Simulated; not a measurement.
`COB(N)O` + NH₃ → `COB(N)N` + H₂O  (ligand exchange at a B–O bond)

Calculated with an electronic-structure code (gas phase, PBE0-D4/def2-TZVP geometries, no zero-point term in ΔE). CCSD(T)/CBS adds triple-zeta CCSD(T) − MP2 to the extrapolated MP2 energy (def2 sets, frozen cores). This one scheme is used for every species. One conformer a species, not always the lowest.

`COB(N)O`:

Z-matrix (Å, degrees):
```
C
O 1 1.404
H 1 1.096 2 111.6
H 1 1.096 2 111.6 3 122.0
H 1 1.091 2 108.2 3 -119.0
B 2 1.375 1 120.9 3 -61.1
O 6 1.372 2 117.8 1 -180.0
N 6 1.409 2 123.5 1 0.0
H 7 0.959 6 111.1 2 0.0
H 8 1.003 6 121.1 2 -180.0
H 8 1.002 6 124.4 2 0.0
```

NH₃:

```xyz
4

N    -0.260   -0.016   -0.106
H     0.068   -0.916    0.223
H     0.406    0.310   -0.795
H    -0.214    0.622    0.678
```

`COB(N)N`:

Cartesian coordinates in Å:
```
C -0.495 0.843 1.531
O -0.955 0.161 0.399
B -0.071 -0.318 -0.547
N 1.332 -0.141 -0.416
N -0.646 -0.994 -1.651
H -1.360 1.124 2.135
H 0.161 0.216 2.148
H 0.046 1.760 1.265
H 1.991 -0.482 -1.091
H 1.759 0.332 0.358
H -1.639 -1.110 -1.724
H -0.123 -1.390 -2.408
```

H₂O:

```xyz
3

O    -0.065   -0.068   -0.378
H    -0.709    0.175    0.290
H     0.774   -0.107    0.087
```

| level | ΔE (kJ/mol) |
| --- | --- |
| CCSD(T)/def2-SVP | 51.1 |
| SCS-MP2/def2-TZVPP | 39.7 |

What does CCSD(T)/CBS give? (Estimate.)

Computed: +36.1 kJ/mol. The listed levels differ from it by 15.0, 3.6 kJ/mol.

Largest T1 diagnostic among the species: 0.011.

In def2-TZVPP, CCSD(T) changes the Hartree–Fock value by −5.1 kJ/mol (the triples alone add −0.2 kJ/mol) and MP2 changes it by −7.4 kJ/mol. Leaving LDA and LC-ωPBE aside and taking each functional with its dispersion term where it has one, the values, not all of them listed here, spread over 9.3 kJ/mol, from revPBE-D4 to B97M-V. LDA lies −3.1 kJ/mol from PBE without D4. At CCSD(T), def2-SVP lies +15.0 kJ/mol from the extrapolated value and def2-TZVPP +3.9 kJ/mol.

CCSD(T)/CBS has its own doubt, a few kJ/mol and more with outer-core shells, so smaller differences from it don't rank the levels.

Wall-clock times of runs on species here (3 to 12 atoms): revPBE-D4/def2-TZVPP single point (4 runs), 0.2 to 1.6 s each; PBE-D4/def2-TZVPP single point (4 runs), 0.25 to 1.9 s each; LC-wPBE/def2-TZVPP single point (3 runs), 0.75 to 2.1 s each; B97M-V/def2-TZVPP single point (4 runs), 0.55 to 7.5 s each; PBE0-D4/def2-TZVP relaxation (4 runs), 0.8 to 20 s each; CCSD(T)/def2-TZVPP single point (4 runs), 0.3 s to 2.3 min each. They ran on 2 to 4 threads of AMD EPYC 7R13 or Arm Neoverse V2 (where recorded). Some hosts were shared, and the program was a development build.
